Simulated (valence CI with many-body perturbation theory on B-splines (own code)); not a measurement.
# Which ion has this spectrum?

A relativistic CI+MBPT calculation for an atom or ion with 50 electrons gives these levels (eV):

```tsv
J	Parity	E	g
4	even	0.000	0.77
2	even	6.349	0.85
0	even	19.953	
5	even	20.425	0.94
4	even	24.158	0.95
1	even	25.625	0.26
6	even	26.054	0.96
7	even	27.094	0.98
3	even	27.386	0.95
8	even	27.774	0.99
2	even	27.819	0.77
3	even	28.643	1.06
2	even	30.102	1.30
5	even	32.556	1.05
```

The energies are calculated, and their last digits are not significant.

Problem. Which is it?
A. No52+
B. Lr53+
C. Fm50+
D. Md51+

Solution. D. Md51+, ground level (4f5/2^4) J=4.

The calculation behind this needed 2.2 min on one thread of Intel Xeon at 2.3 GHz. The host was shared with other jobs, which can slow a run.
